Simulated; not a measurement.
Reactions of CH$_{7}$GeNO, SMILES `N[CH](O)[GeH3]`.

Program: an electronic-structure code. Geometries: PBE0-D4/def2-TZVP. ΔE: electronic, gas phase. CBS: MP2 limit from def2 TZ/QZ plus the TZ coupled-cluster correction, frozen cores. This one scheme is used for every species, atoms too. Functionals use def2-TZVPP. B3LYP here is the variant with VWN-RPA as its local correlation; programs differ in this. No spin–orbit coupling; open shells (•) take unrestricted orbitals. Spin–orbit coupling would lower the free atoms: a little for C, O; clearly for Ge. Bonds to Ge are less sure, by a few kJ/mol each and by 10 to 20 or more in all where they break to atoms, as the def2 sets lack core-valence functions. Scalar relativity is left out up to krypton. Each species was taken in one conformer, which may not be the lowest.

```csv
reaction,B2PLYP (eV),B3LYP-D4 (eV),ωB97M-V (eV),CCSD(T)/CBS(def2) (eV)
`N[CH](O)[GeH3]` → `N[CH2][GeH2][OH]`,-1.17,-1.10,-1.12,-1.17
`N[CH](O)[GeH3]` + H₂ → `O[CH2][GeH3]` + NH₃,-0.93,-0.86,-0.88,-0.89
`N[CH](O)[GeH3]` + `N[SiH3]` → `NC(O)N[SiH3]` + GeH₄,-0.20,-0.21,-0.23,-0.17
`N[CH](O)[GeH3]` + `[SiH3]S` → `NC(O)S[SiH3]` + GeH₄,-0.16,-0.20,-0.20,-0.15
`N[CH](O)[GeH3]` → C• + Ge• + 7 H• + N• + O•,36.69,37.13,37.18,37.30
`N[CH](O)[GeH3]` + H–F → `N[CH](F)[GeH3]` + H₂O,-0.40,-0.41,-0.40,-0.32
`N[CH](O)[GeH3]` → `[NH2][GeH2][CH2]O`,-0.80,-0.76,-0.78,-0.80
`N[CH](O)[GeH3]` → `NC[O][GeH3]`,-0.84,-0.80,-0.77,-0.75
`N[CH](O)[GeH3]` + HCl → `O[CH](Cl)[GeH3]` + NH₃,-0.26,-0.26,-0.25,-0.25
`N[CH](O)[GeH3]` + H₂ → `N[CH2][GeH3]` + H₂O,-1.08,-1.02,-1.04,-1.11
```

Largest T1 diagnostic: 0.012, for `N[CH](F)[GeH3]`.

Wall-clock times of runs on species here (2 to 13 atoms): PBE0-D4/def2-TZVPP single point (18 runs), 0.05 to 4.9 s each; B3LYP-D4/def2-TZVPP single point (18 runs), 0.1 to 7.5 s each; PBE0-D4/def2-TZVP relaxation (18 runs), 0.15 s to 1.8 min each; CCSD(T)/def2-TZVPP single point (18 runs), 0.1 s to 4.8 min each. They ran on 2 to 4 threads of various AMD EPYC, Arm Neoverse and Intel Xeon processors (where recorded). Some hosts were shared with other jobs. The program was a development build.
